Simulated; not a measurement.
Q: These are the eigenvalues of the occupied orbitals of an atom or ion with whole-number occupations (Ry). All-electron calculation, scalar-relativistic Kohn-Sham, BLYP, spin-polarised, spherical densities, finite nucleus; Fermi nuclear charge, rms radius of each element as measured or else 0.836 A^(1/3) + 0.57 fm. Program: a radial shooting solver on a logarithmic mesh with Libxc functionals.

1s up: -9794.870
1s down: -9794.830
2s up: -1939.496
2s down: -1939.472
2p up: -1596.612
2p down: -1596.589
3s up: -560.0182
3s down: -559.9949
3p up: -465.8532
3p down: -465.8299
3d up: -390.8705
3d down: -390.8474
4s up: -206.0546
4s down: -206.0112
4p up: -174.9048
4p down: -174.8522
4d up: -146.0525
4d down: -145.9899
4f up: -116.6837
4f down: -116.6215
5s up: -102.0186

Which element is it, and in what charge state? The configuration may be excited. Open shells, if any, are filled with parallel spins first.

A: Z = 97, berkelium, charge +36: Bk36+ in [Kr] 4d10 4f14 5s1. The list shows which subshells hold electrons but not how many an open one holds; the 1s level, -4897.4 hartree, gives Z - s = 99.0 by -(Z - s)^2/2, which with screening and relativity narrows Z to a few neighbours, and the depths of the outer levels then fix element, charge and occupations together.

The calculation behind this took 0.25 s on one thread (processor not recorded).
